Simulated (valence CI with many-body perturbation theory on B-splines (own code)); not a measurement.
Values are calculated unless marked as measured or tabulated.
## Ds⁴⁷⁺: magnetic and hyperfine properties of the levels

Method: valence CI with perturbative core correlation (CI+MBPT): three valence electrons over a frozen Dirac-Fock core [Kr] 4d10 4f14, a basis of 11 s, 11 p, 9 d, 7 f, 5 g, 2 h, 1 i functions for each j, with the one-electron correlation potential Σ1, the two-electron term Σ2, the three-electron term Σ3, Breit, model QED; selected CI, second order for the rest (own B-spline code, finite nucleus).

The last digits are not significant, and no measured levels were compared; by estimate large intervals hold to a few tenths of a per cent, small ones and those within an open d or f shell to about a per cent. The list stops below the first excitations out of the core. The start configuration was taken from a lighter ion of the sequence.

A/g_I is the dipole constant over the nuclear g factor μ/I (μ in nuclear magnetons, uniformly magnetised nucleus), B/Q the quadrupole constant per barn. Both hold the static response of the core; the bare values leave it out. Large factors of s and p1/2 electrons are usually good to 5 to 10 %; those of open d and f shells near neutrality can be off by tens of per cent, and small factors of p3/2, d and f electrons come from cancelling terms and can be off by a factor of two or in sign, in half-filled shells by more. B is blank for J = 1/2, where it vanishes, and for nearly pure S terms. Energies count from the lowest level.

Levels are named by their leading jj configuration (3d3/2^4 stands for four electrons in 3d with j = 3/2), which in mixed levels can hold well under half, so a name can repeat and another be missing. Letters in brackets count levels of one name in rising energy.

| Level | E (eV) | g | A/g_I (MHz) | A/g_I bare | B/Q (MHz/b) | B/Q bare |
| --- | --- | --- | --- | --- | --- | --- |
| (5s^2 5p1/2) J=1/2 | 0.00 | 0.658 | 2220000 | 2150000 |  |  |
| (5s 5p1/2^2) J=1/2 | 108.45 | 2.061 | 5380000 | 5200000 |  |  |
| (5s^2 5p3/2) J=3/2 | 242.57 | 1.329 | 74400 | 69100 | 191000 | 183000 |
| (5s 5p1/2 5p3/2) J=3/2 [a] | 338.90 | 1.627 | 994000 | 955000 | 158000 | 151000 |
| (5s 5p1/2 5p3/2) J=5/2 | 346.49 | 1.337 | 1560000 | 1510000 | 160000 | 153000 |
| (5s 5p1/2 5p3/2) J=3/2 [b] | 355.53 | 1.024 | 165000 | 157000 | 98000 | 94000 |
| (5s 5p1/2 5p3/2) J=1/2 | 356.16 | 1.297 | -2380000 | -2310000 |  |  |

Time and hardware: the run behind this took 56 s of wall time on one thread of Intel Xeon 6975P-C (Granite Rapids). The host was shared with other jobs.
